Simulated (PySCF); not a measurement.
## How methods differ on the ionisation energy of At²⁺

At²⁺ [Xe] 4f14 5d10 6s2 6p3 [6p1/2^2 6p3/2^1, M_J = 3/2] → At³⁺ [Xe] 4f14 5d10 6s2 6p2 [6p1/2^2, M_J = 0], as a difference of total energies. Calculation: PySCF 2.14, in x2c-TZVPPall-2c (11s11p9d3f, 110 functions); the two-component X2C-1e Hamiltonian. Correlated levels: [Kr] 4d10 4f14 frozen; the 24 highest virtual spinors dropped. "Screened" scales the spin-orbit matrix elements by Boettger's factors to mimic the two-electron term; Breit and QED terms are absent.

| method | ionisation energy (eV) | difference from reference (eV) |
| --- | --- | --- |
| GHF (spin-free) | 28.257 | +1.677 |
| GMP2 (spin-free) | 28.772 | +2.192 |
| GHF (screened spin-orbit) | 25.931 | -0.649 |
| GMP2 (screened spin-orbit) | 26.420 | -0.160 |

Reference: 26.58 ± 0.05 eV (semi-empirical (NIST evaluation); NIST Atomic Spectra Database, ionization energies).

The spin-free rows relax to the high-spin LS determinant and lack the spin-orbit shift.

Errors of the correlated levels include the incompleteness of this basis and the frozen core.

The labels give the starting determinants; with spin-orbit coupling the two ends relaxed to ⟨J²⟩ = 3.77, ⟨L²⟩ = 1.43, ⟨S²⟩ = 2.64 and ⟨J²⟩ = 0.00, ⟨L²⟩ = 1.53, ⟨S²⟩ = 1.53.
